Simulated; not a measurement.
The numbers below are computed, except where a source is named.
Ac, configuration [Rn] 6d1 7s2.

Level of theory: Dirac Kohn-Sham, LDA (Slater exchange, Perdew-Wang correlation), spin-unpolarised, spherical densities, point nucleus; open shells fill j = l - 1/2 first (a radial shooting solver on a logarithmic mesh with Libxc functionals).

Energy parts (eV):
total: -701316.63
kinetic: 845653.32
electron-nucleus: -1798684.44
Hartree: 263613.34
exchange-correlation: -11898.85

Orbitals (lengths in bohr, moments of r in powers of bohr):
| orbital | occ. | eigenvalue (eV) | <r> | <r^2> | small-component weight |
|---|---|---|---|---|---|
| 1s1/2 | 2 | -106810.8 | 0.01432 | 0.0002871 | 1.18e-01 |
| 2s1/2 | 2 | -19697.83 | 0.05944 | 0.004255 | 2.76e-02 |
| 2p1/2 | 2 | -18974.75 | 0.04834 | 0.002952 | 2.77e-02 |
| 2p3/2 | 4 | -15726.69 | 0.05816 | 0.004122 | 2.38e-02 |
| 3s1/2 | 2 | -4910.243 | 0.1547 | 0.02753 | 9.43e-03 |
| 3p1/2 | 2 | -4582.001 | 0.1456 | 0.02481 | 9.38e-03 |
| 3p3/2 | 4 | -3840.434 | 0.1633 | 0.03100 | 8.21e-03 |
| 3d3/2 | 4 | -3313.833 | 0.1411 | 0.02336 | 8.10e-03 |
| 3d5/2 | 6 | -3160.809 | 0.1464 | 0.02501 | 7.80e-03 |
| 4s1/2 | 2 | -1218.688 | 0.3377 | 0.1289 | 3.37e-03 |
| 4p1/2 | 2 | -1072.557 | 0.3366 | 0.1291 | 3.27e-03 |
| 4p3/2 | 4 | -882.3289 | 0.3727 | 0.1578 | 2.82e-03 |
| 4d3/2 | 4 | -647.5867 | 0.3712 | 0.1589 | 2.61e-03 |
| 4d5/2 | 6 | -612.3338 | 0.3822 | 0.1682 | 2.50e-03 |
| 4f5/2 | 6 | -304.3839 | 0.3762 | 0.1666 | 2.16e-03 |
| 4f7/2 | 8 | -295.5040 | 0.3817 | 0.1715 | 2.11e-03 |
| 5s1/2 | 2 | -261.4775 | 0.7143 | 0.5708 | 1.04e-03 |
| 5p1/2 | 2 | -206.3804 | 0.7474 | 0.6277 | 9.51e-04 |
| 5p3/2 | 4 | -163.4155 | 0.8282 | 0.7705 | 7.99e-04 |
| 5d3/2 | 4 | -83.2731 | 0.9453 | 1.017 | 6.13e-04 |
| 5d5/2 | 6 | -77.0696 | 0.9751 | 1.082 | 5.79e-04 |
| 6s1/2 | 2 | -40.4425 | 1.601 | 2.864 | 2.44e-04 |
| 6p1/2 | 2 | -25.1487 | 1.808 | 3.677 | 1.91e-04 |
| 6p3/2 | 4 | -18.3652 | 2.052 | 4.749 | 1.49e-04 |
| 6d3/2 | 1 | -2.5330 | 3.449 | 14.16 | 5.24e-05 |
| 6d5/2 | 0 | -2.1559 | 3.656 | 15.96 | 4.64e-05 |
| 7s1/2 | 2 | -4.0359 | 4.323 | 21.08 | 3.25e-05 |

The highest occupied level is 6d3/2 at -2.533 eV. Summed over all electrons, <r^2> = 110.1 bohr^2, which gives a Langevin (diamagnetic) susceptibility term of -87.2 x 10^-6 cm^3/mol. For comparison, the ionisation energy in NIST's Atomic Spectra Database is 5.380 eV (measured). In exact Kohn-Sham theory the highest level is minus the ionisation energy, but local and semilocal functionals leave it too shallow, through self-interaction and a potential that decays too fast; potentials with the right tail come closer. The density falls to 0.001 e/bohr^3 at r = 5.52 bohr.

Beside tabulated values, note that spin-unpolarised runs miss the spin-polarisation part of the exchange energy of open shells.

Timing: the calculation behind this took 0.26 s of wall time on one thread (processor not recorded).
